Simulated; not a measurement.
Saddle point of C2H9ClSi, singlet (CH₅ClSi ([CH3][SiH2][Cl]) + CH₄ → C₂H₈Si (C[SiH2]C) + HCl; bonds formed: Si1–C7, Cl2–H6; bonds broken: Si1–Cl2, H6–C7), PBE0-D4/def2-TZVP structure:

```xyz
13
angstrom
Si -0.4274 -0.2210 0.7418
Cl 0.4327 -2.6194 1.2288
H -1.6914 -0.9647 0.6131
H 0.2423 0.0293 2.0299
C -0.8148 1.4934 0.0720
H 0.7239 -1.3801 -0.0283
C 0.9462 -0.5490 -0.9101
H -1.2704 1.4834 -0.9208
H -1.5492 1.9234 0.7642
H 0.0490 2.1620 0.0576
H 0.1921 -0.3663 -1.6726
H 1.5428 0.3333 -0.6879
H 1.6240 -1.3241 -1.2877
```

Energies are electronic, without zero-point energy. Barriers and step energies count from the start structure reached by relaxing down the imaginary mode; all methods use the PBE0-D4 structures, on which another method's saddle can fall below an end. Program: an electronic-structure code. Basis: def2-TZVPP, with def2-QZVPP for the basis limit. Cores are frozen in the correlated methods. B3LYP uses VWN-RPA correlation. Extrapolation: Hartree–Fock as exp(−7.88 √X), correlation as X^−2.97.

| method | barrier (eV) | step energy (eV) |
| --- | --- | --- |
| SPW92 | 2.220 | 0.869 |
| PBE-D4 | 2.577 | 0.987 |
| BLYP-D4 | 2.784 | 1.028 |
| r2SCAN-D4 | ? | 1.064 |
| B97M-V | 2.958 | 1.074 |
| PBE0-D4 | 2.742 | 1.025 |
| B3LYP-D4 | 2.908 | 1.058 |
| r2SCAN0-D4 | 2.835 | 1.079 |
| BHLYP-D4 | 3.106 | 1.114 |
| CAM-B3LYP-D4 | 2.975 | 1.055 |
| wB97X-V | 2.954 | 1.065 |
| wB97M-V | 2.882 | 1.059 |
| B2PLYP | 3.007 | 1.096 |
| PBE-QIDH | 2.892 | 1.071 |
| RPA on PBE | 3.017 | 1.025 |
| HF | ? | 1.257 |
| MP2 | ? | 1.073 |
| CCSD | 3.107 | 1.053 |
| CCSD(T) | 2.995 | 1.032 |

(1) Fill in the withheld barriers. (An estimate is asked for; the value comes from the calculation.)

T1 diagnostic: at most 0.011.

## Answers

(1) The calculation gives: r2SCAN-D4 2.733; MP2 2.937; HF 3.662 eV. Each is the energy of the saddle less that of the start structure, by the same method.

For comparison, the barrier by CCSD(T) at an estimated basis limit (MP2 extrapolated from triple and quadruple zeta, plus CCSD(T) − MP2 in triple zeta) is 2.929 eV.

Labels in which every atom is bracketed show which atoms are joined, not bond orders.

For scale, one of the runs: CCSD(T)/def2-TZVPP, 272 basis functions, launched by `dft run in.yaml --threads 8 --pin off --events-out ev --progress --plain --max-ram 19148MiB`. The run took 29 s on 8 CPU threads of an Intel Xeon 6975P-C (shared host), with 7.6 GiB of host memory at its peak.
